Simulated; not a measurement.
`BOC#N` + `CCN[SiH3]` → `BN([SiH3])CC` + `N#CO` at 500 K and 1 bar (ligand exchange at a B–O bond).

Calculated with an electronic-structure code (gas phase, PBE0-D4/def2-TZVP geometries, no zero-point term in ΔE). CCSD(T)/CBS is the MP2 limit (def2-TZVPP, def2-QZVPP) plus CCSD(T) − MP2 in def2-TZVPP, frozen cores. This one scheme is used for every species. One conformer a species, not always the lowest.

```
       species  CCSD(T)/CBS energy (Eh)  H − E (kJ/mol)  S (J/(mol·K))
       `BOC#N`               -193.90056           118.5          310.8
   `CCN[SiH3]`               -425.31370           328.2          397.4
`BN([SiH3])CC`               -450.74134           368.4          431.3
        `N#CO`               -168.48100            78.6          266.9
```

H − E and S are ideal-gas, rigid-rotor, harmonic terms from PBE0-D4/def2-TZVP, for one conformer and one mirror image of each species. 1 Eh = 2625.50 kJ/mol, R = 8.31446 J/(mol·K).

**Question.** By hand: ΔE, ΔH, ΔS and ΔG.

**Answer.** ΔE = (-450.74134) + (-168.48100) − (-193.90056) − (-425.31370) = -0.00808 Eh = -21.2 kJ/mol. Δ(H − E) = 368.4 + 78.6 − 118.5 − 328.2 = 0.3, so ΔH = -20.9 kJ/mol. ΔS = 431.3 + 266.9 − 310.8 − 397.4 = -10.0 J/(mol·K). ΔG = -20.9 − 500 × (-10.0)/1000 = -15.9 kJ/mol.

**Question.** By hand: the equilibrium constant, and the temperature at which ΔG would vanish if ΔH and ΔS stayed fixed.

**Answer.** log₁₀ K = −ΔG/(RT ln 10) = 1.7. ΔG = 0 at ΔH/ΔS = 2090 K, though so small a ΔS makes that figure unsure.

The number of gas molecules stays the same, so ΔS is small and ΔH decides. A doubt of 5 kJ/mol in ΔE shifts log₁₀ K by 0.5 here. Other conformers and mirror images would add mixing entropy, several J/(mol·K) or more a flexible species. Modes under 60 cm⁻¹, often nearly free rotors, make the harmonic entropy too high. These are equilibria of isolated gas molecules and say nothing of rates. Largest T1 diagnostic: 0.016 (customary marks: 0.02 for closed shells, 0.045 for open ones).

Wall-clock times of runs on species here (4 to 15 atoms): PBE0-D4/def2-TZVPP single point (4 runs), 1.6 to 10 s each; PBE0-D4/def2-TZVP relaxation (4 runs), 15 s to 1.7 min each; MP2/def2-QZVPP single point (3 runs), 9 to 62 s each; PBE0-D4/def2-TZVP vibrational analysis (4 runs), 22 s to 7.2 min each. They ran on 2 to 4 threads of various AMD EPYC and Arm Neoverse processors. The hosts were shared with other jobs. The program was a development build.
